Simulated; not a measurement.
Consider the redistribution: `[SiH3][N]([SiH3])[AlH][SH]` + `OBC(F)[SiH3]` → `F[CH]([SiH3])[AlH][SH]` + `OBN([SiH3])[SiH3]`.

Gas-phase electronic energies from the program, PBE0-D4/def2-TZVP geometries. CCSD(T)/CBS adds triple-zeta CCSD(T) − MP2 to the extrapolated MP2 energy (def2 sets, frozen cores). DFT in def2-TZVPP. One conformer a species, not always the lowest.

`[SiH3][N]([SiH3])[AlH][SH]`:

Cartesian coordinates in Å:
```
Si 0.786 -0.062 1.340
N -0.069 0.157 -0.155
Si -0.152 1.776 -0.783
Al -0.881 -1.192 -1.012
S -0.708 -3.227 -0.246
H -0.140 -0.330 2.472
H 1.731 -1.208 1.249
H 1.558 1.175 1.636
H -0.751 2.707 0.212
H -0.997 1.763 -2.006
H 1.200 2.290 -1.132
H -1.734 -0.941 -2.308
H 0.158 -2.908 0.732
```

`OBC(F)[SiH3]`:

```xyz
11

O    -0.579   -1.862    0.592
B    -0.923   -0.567    0.787
C    -0.612    0.441   -0.367
F    -1.170    1.704   -0.120
Si    1.261    0.666   -0.631
H    -0.771   -2.427    1.344
H    -1.416   -0.199    1.817
H    -1.021    0.073   -1.319
H     1.833   -0.616   -1.114
H     1.483    1.736   -1.636
H     1.913    1.050    0.648
```

`F[CH]([SiH3])[AlH][SH]`:

Z-matrix (Å, degrees):
```
C
Si 1 1.888
Al 1 1.981 2 114.4
F 1 1.414 2 109.2 3 123.1
H 1 1.100 2 107.3 3 -121.0
H 2 1.489 1 107.0 3 61.1
H 2 1.487 1 110.1 3 -57.1
H 2 1.486 1 111.7 3 -178.6
S 3 2.172 1 116.5 2 117.8
H 3 1.579 1 122.7 2 -61.3
H 9 1.347 3 91.2 1 1.2
```

`OBN([SiH3])[SiH3]`:

```xyz
13

O     1.221   -1.785   -0.877
B     1.276   -0.489   -0.445
N     0.068    0.097    0.019
Si    0.004    1.739    0.596
Si   -1.396   -0.868    0.005
H     2.063   -2.127   -1.178
H     2.309    0.122   -0.460
H    -0.944    2.542   -0.221
H     1.362    2.328    0.506
H    -0.466    1.777    2.006
H    -1.756   -1.291   -1.370
H    -2.471    0.012    0.538
H    -1.270   -2.059    0.880
```

```json
{"level": "PBE", "ΔE (kJ/mol)": "-0.3"}
{"level": "SCS-MP2/def2-QZVPP", "ΔE (kJ/mol)": "8.9"}
```

Question: What does CCSD(T)/CBS give? (Best estimate.)

Answer: Computed: +7.1 kJ/mol. The listed levels differ from it by -7.4, 1.8 kJ/mol.

Largest T1 diagnostic among the species: 0.013.

The D4 term adds +3.5 kJ/mol with B3LYP and +1.9 kJ/mol with PBE0; it sums over pairs of atoms, weighted by their polarisabilities, and B3LYP, whose exchange is more repulsive, gets the larger term.

CCSD(T)/CBS has its own doubt, a few kJ/mol and more with outer-core shells, so smaller differences from it don't rank the levels.

B3LYP here is the variant with VWN-RPA as its local correlation; programs differ in this.

Wall times of runs on species here (11 to 13 atoms): PBE0-D4/def2-TZVPP single point (4 runs), 2.1 to 4.3 s each; MP2/def2-QZVPP single point (4 runs), 14 to 38 s each; PBE0-D4/def2-TZVP relaxation (4 runs), 29 to 42 s each; PBE0-D4/def2-TZVP vibrational analysis, 2 min; CCSD(T)/def2-TZVPP single point (4 runs), 2.3 to 4.4 min each. They ran on 4 threads of various AMD EPYC and Arm Neoverse processors. The hosts were shared, and the program was a development build.
